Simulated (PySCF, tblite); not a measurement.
Isomers of C5H6F3P, one GFN2-xTB conformer each. Single-point energies are computed at PBE0/pcSseg-1 (PySCF, gas phase, no added dispersion term), electronic only.

```json
{"SMILES": "FC(F)(F)C1=CCPC1", "GFN2-xTB relative energy (kcal/mol)": "0.0"}
{"SMILES": "C/C=C/P=C/C(F)(F)F", "GFN2-xTB relative energy (kcal/mol)": "25.7"}
```

Conformers: `[F:1][C:2]([F:3])([F:4])[C:5]1=[CH:6][CH2:7][PH:8][CH2:9]1` with C5–C6–C7–P8 15°, C6–C7–P8–C9 -19°, C7–P8–C9–C5 19°, C2–C5–C9–P8 167°; `[CH3:1]/[CH:2]=[CH:3]/[P:4]=[CH:5]/[C:6]([F:7])([F:8])[F:9]` with C2–C3–P4–C5 180°.

Task: What does PBE0/pcSseg-1 give for the same structures?

Result: 
```
            SMILES  PBE0/pcSseg-1 E (Eh)  PBE0/pcSseg-1 (kcal/mol)  GFN2-xTB (kcal/mol)  point group
  FC(F)(F)C1=CCPC1            -834.32168                       0.0                  0.0           C1
C/C=C/P=C/C(F)(F)F            -834.28695                      21.8                 25.7           Cs
```

Both levels put the same isomer lowest. 

Task: Which frontier levels, dipoles and rotational constants go with these structures?

Result: 
```
            SMILES  HOMO (eV, PBE0/pcSseg-1)  LUMO (eV)  dipole (D)       A, B, C (MHz)
  FC(F)(F)C1=CCPC1                     -7.47      -0.64        2.10  2886, 843.1, 751.6
C/C=C/P=C/C(F)(F)F                     -7.44      -2.43        4.88  4233, 510.3, 495.9
```

Task: What happens when harmonic zero-point energies from GFN2-xTB frequencies are added?

Result: 
| SMILES | ZPE (kcal/mol) | electronic (kcal/mol) | with ZPE (kcal/mol) |
| --- | --- | --- | --- |
| FC(F)(F)C1=CCPC1 | 62.1 | 0.0 | 0.0 |
| C/C=C/P=C/C(F)(F)F | 61.7 | 21.8 | 21.5 |

The zero-point energies span 0.4 kcal/mol. The order is unchanged.

Wall-clock times with 15 atoms in the input: PBE0/pcSseg-1 NMR shielding in PySCF (2 runs), 26 to 41 s each. They ran on one thread of AMD EPYC 7B13 or Intel Xeon Platinum 8259CL. The times give a sense of scale. The hosts were shared with other jobs.
